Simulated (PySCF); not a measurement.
# A survey of 15N NMR shifts

Computed data (PySCF): GFN2-xTB geometry, σ from GIAO-PBE0/pcSseg-1. In vacuum, averaged over atoms made equivalent by symmetry, fast rotation or ring inversion, relativity neglected, single conformer.

Shieldings were converted by a linear fit to measured shifts: 15N: δ = -148.07 − 0.921σ (rms 6.3 ppm, 71 shifts vs CH3NO2, solution or neat liquid). Occasional misses reach two or three times the rms, and more in compound classes unlike the fitted ones.

**Question.** Give the 15N shifts of `Nc1ccccn1`, `CNC(=O)COC`, `Cn1ccc([S@@](C)=O)c1`, `CN/N=C(\C(C)C)C1CC1`, `C/C=N/N=C(/C)C(C)(C)C`, `Nc1cccnc1`.

**Answer.** 
| compound | environment | δ (ppm) |
| --- | --- | --- |
| [NH2:1][c:2]1[cH:3][cH:4][cH:5][cH:6][n:7]1 | N7: pyridine-type ring nitrogen | -114.0 |
| [NH2:1][c:2]1[cH:3][cH:4][cH:5][cH:6][n:7]1 | N1: aniline-type nitrogen | -312.6 |
| CNC(=O)COC | amide-type nitrogen | -289.6 |
| Cn1ccc([S@@](C)=O)c1 | pyrrole-type ring nitrogen | -232.7 |
| [CH3:1][NH:2]/[N:3]=[C:4](\[CH:5]([CH3:6])[CH3:7])[CH:8]1[CH2:9][CH2:10]1 | N3: imine nitrogen | -68.5 |
| [CH3:1][NH:2]/[N:3]=[C:4](\[CH:5]([CH3:6])[CH3:7])[CH:8]1[CH2:9][CH2:10]1 | N2: nitrogen bonded to O or N | -283.9 |
| [CH3:1]/[CH:2]=[N:3]/[N:4]=[C:5](/[CH3:6])[C:7]([CH3:8])([CH3:9])[CH3:10] | N3: imine nitrogen | -39.0 |
| [CH3:1]/[CH:2]=[N:3]/[N:4]=[C:5](/[CH3:6])[C:7]([CH3:8])([CH3:9])[CH3:10] | N4: imine nitrogen | -48.7 |
| [NH2:1][c:2]1[cH:3][cH:4][cH:5][n:6][cH:7]1 | N6: pyridine-type ring nitrogen | -59.6 |
| [NH2:1][c:2]1[cH:3][cH:4][cH:5][n:6][cH:7]1 | N1: aniline-type nitrogen | -330.3 |

Run times: 6 timed runs behind this (PBE0/pcSseg-1 NMR shielding; inputs of 13 to 26 atoms) took 15 s to 3.4 min of wall time each (median 49 s), on one thread of Arm Neoverse V1 or Intel Xeon Platinum 8259CL (where recorded). Some hosts were shared, so the times are rough.
